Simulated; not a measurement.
All-electron atom: Xe in [Xe].

All-electron calculation, scalar-relativistic Kohn-Sham, MS2 meta-GGA, spin-unpolarised, spherical densities, finite nucleus; meta-GGA in the generalised Kohn-Sham scheme; Fermi nuclear charge, rms radius 4.7859 fm. Program: a radial shooting solver on a logarithmic mesh with Libxc functionals.

Energy parts (eV):
| part | energy |
|---|---|
| total | -202641.007 |
| kinetic | 213094.963 |
| electron-nucleus | -490460.066 |
| Hartree | 79793.432 |
| exchange-correlation | -5069.336 |

Orbitals (lengths in bohr, moments of r in powers of bohr; r(max) is where P^2 peaks):
| orbital | occ. | eigenvalue (eV) | r(max) | <r> |
|---|---|---|---|---|
| 1s | 2 | -34405.30 | 0.01715 | 0.02665 |
| 2s | 2 | -5361.512 | 0.09683 | 0.1145 |
| 2p | 6 | -4805.592 | 0.07785 | 0.1003 |
| 3s | 2 | -1101.768 | 0.2783 | 0.3056 |
| 3p | 6 | -921.0535 | 0.2726 | 0.3040 |
| 3d | 10 | -654.8838 | 0.2263 | 0.2810 |
| 4s | 2 | -200.7070 | 0.6619 | 0.7165 |
| 4p | 6 | -143.3125 | 0.6940 | 0.7641 |
| 4d | 10 | -59.7388 | 0.7475 | 0.8759 |
| 5s | 2 | -20.1038 | 1.639 | 1.890 |
| 5p | 6 | -8.5182 | 1.912 | 2.300 |

The highest occupied level is 5p at -8.518 eV. The electron density at the nucleus is 2.806e+05 e/bohr^3 (large components only). The density falls to 0.001 e/bohr^3 at r = 4.38 bohr.

Run time: the run behind this needed 0.11 s of wall time on one thread (processor not recorded).
